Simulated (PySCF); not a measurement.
**How methods differ on the ionisation energy of Rn(2+)**

Rn(2+) [Xe] 4f14 5d10 6s2 6p4 (3P) → Rn(3+) [Xe] 4f14 5d10 6s2 6p3 (4S), as a difference of total energies. Calculation: PySCF 2.14, in aug-cc-pwCVTZ-DK3 with one added diffuse shell each of s, d, f type (12s10p9d6f1g, 138 functions); the spin-free X2C one-electron Hamiltonian (Gaussian nucleus). The calculations carry no spin-orbit coupling.

```csv
method,ionisation energy (eV)
UHF,27.541
TPSSh,28.658
r2SCANh,28.631
```

Spin-orbit coupling is strong in these open shells (close to jj coupling). The scalar numbers leave it out and a first-order estimate fails, so it can dominate the gap to the real levels.

For comparison: 29.4 ± 1 eV (semi-empirical (NIST evaluation); NIST Atomic Spectra Database, ionization energies).
